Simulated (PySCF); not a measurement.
## Structure elucidation problem

Molecular formula: C₄H₉NOSi. Simulated spectra:

¹H NMR (500 MHz, computed): δ 7.48 (d, 1H), 5.34 (s, 2H), 1.56 (br s, 1H), 1.32 (m, 1H), 0.90 (m, 2H), 0.75 (m, 2H).

¹³C{¹H} NMR (computed): δ 182.2, 25.4, 8.0.

- shieldings: GIAO PBE0/pcSseg-1
- geometry from GFN2-xTB
- code: PySCF 2.14.0 with density-fitted response routines
- in vacuum, one averaged value for each set of equivalent atoms, one conformer, non-relativistic Hamiltonian

δ = σ(ref) − σ, references computed at the same level: ¹H (31.72 ppm) and ¹³C (186.93 ppm) vs TMS.

Q: Which candidate is it?
A. C=C[SiH2]NC(C)=O
B. C=NC(=C)O[SiH2]C
C. O[SiH2]/N=C\C1CC1

A: C. 

- Rings plus π bonds: 2 (1 ring in the answer).
- 3 carbon signals for 4 carbons: some carbons are equivalent by symmetry or fast rotation.
- Carbon types of the structure: 2 × CH, 2 × CH2, leaving 3 H on heteroatoms.
- δC 182.2: C=N carbon.
- δC 25.4, 8.0: three-membered-ring carbon; carbons of three-membered rings are unusually shielded.
- δH 5.34: hydrogen on a silicon bonded to N, O.
- δH 1.56: hydrogen on an oxygen bonded to Si; exchangeable, gas-phase position.
- δH 1.32, 0.90, 0.75: hydrogen on a three-membered-ring carbon; cyclopropane-type protons are shielded by the ring.

The others: C=C[SiH2]NC(C)=O would give 4 carbon signals, not 3; C=NC(=C)O[SiH2]C would give 4 carbon signals, not 3.

Exchangeable OH/NH protons stand at their gas-phase positions; hydrogen bonding in a real sample shifts them, mostly to higher δ. Shifts are as computed. Against solution values, carbons near 30 ppm lie about +3 ppm off and those near 130 ppm about +5 ppm. Of 1211 compounds with measured shifts, 218 miss one by over three times the rms of a fit or turn the order of signals round; such compounds aren't used in these exercises. Multiplicities follow the n + 1 count of equivalent neighbours, as no J values were calculated; m marks all less simple cases, F and P coupling included.

Run times: 3 timed runs behind this (PBE0/pcSseg-1 NMR shielding; inputs of 16 atoms) took 21 to 68 s of wall time each, on one thread of various Arm Neoverse and Intel Xeon processors. The hosts were shared with other jobs.
